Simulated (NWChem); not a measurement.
```
     SMILES  formula  geometry optimised at
-  --------  -------  ---------------------
A    C1COC1    C3H6O          PBE0/def2-SVP
B    [AlH3]     AlH3  PBE0-D3(BJ)/def2-TZVP
C     N#CCC    C3H5N          PBE0/def2-SVP
D  BrC(F)Br   CHBr2F          PBE0/def2-SVP
```

Q: Rank by dipole moment, lowest first, as NWChem gives it at B3LYP/aug-cc-pVTZ. Flexible species stand in one conformer each, which need not be the lowest.

A: B (0.00 D), D (1.12 D), A (1.90 D), C (4.16 D)
